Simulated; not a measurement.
Two isomers of C3H3FOSe: A = `FC1OCC1=[Se]`, B = `CC1(F)OC1=[Se]`.

Calculated with an electronic-structure code (gas phase, PBE0-D4/def2-TZVP geometries, no zero-point term in ΔE). CCSD(T)/CBS adds triple-zeta CCSD(T) − MP2 to the extrapolated MP2 energy (def2 sets, frozen cores). Functionals use def2-TZVPP. B3LYP here is the variant with VWN-RPA as its local correlation; programs differ in this. For Se outer-core shells are correlated without core-valence functions, which leaves a few kJ/mol of doubt a bond. Scalar relativity is left out up to krypton.

Problem. Which is lower in electronic energy at CCSD(T)/CBS, and by how much? (An estimate is asked.)

Solution. The calculation gave: B, by 24.3 kJ/mol.

Problem. Give E(B) − E(A) in kJ/mol with B2PLYP, B3LYP, PBE-D4, B3LYP-D4, CCSD/def2-TZVPP, HF/def2-TZVPP, CCSD(T)/def2-TZVPP. (An estimate is asked.)

Solution. The program gave: B2PLYP -35.2, B3LYP -35.7, PBE-D4 -44.1, B3LYP-D4 -33.5, CCSD/def2-TZVPP -19.0, HF/def2-TZVPP -12.9, CCSD(T)/def2-TZVPP -23.9. None reverses the order clearly.

Largest T1 diagnostic: 0.015.

From PBE to PBE0 (25 % exact exchange), in def2-TZVPP and without D4, E(B) − E(A) moves by +10.1 kJ/mol. In def2-TZVPP, CCSD(T) changes the Hartree–Fock value by −11.0 kJ/mol (the triples alone add −4.9 kJ/mol) and MP2 changes it by −22.0 kJ/mol.

Wall times of runs on species here (9 atoms): PBE-D4/def2-TZVPP single point (2 runs), 2.6 to 3.4 s each; B3LYP-D4/def2-TZVPP single point (2 runs), 4.8 to 6.5 s each; PBE0-D4/def2-TZVP relaxation (2 runs), 25 to 43 s each; CCSD(T)/def2-TZVPP single point (2 runs), 4.3 to 6.4 min each. They ran on 4 threads of Arm Neoverse V1 or Arm Neoverse V2. The hosts were shared with other jobs. The program was a development build.
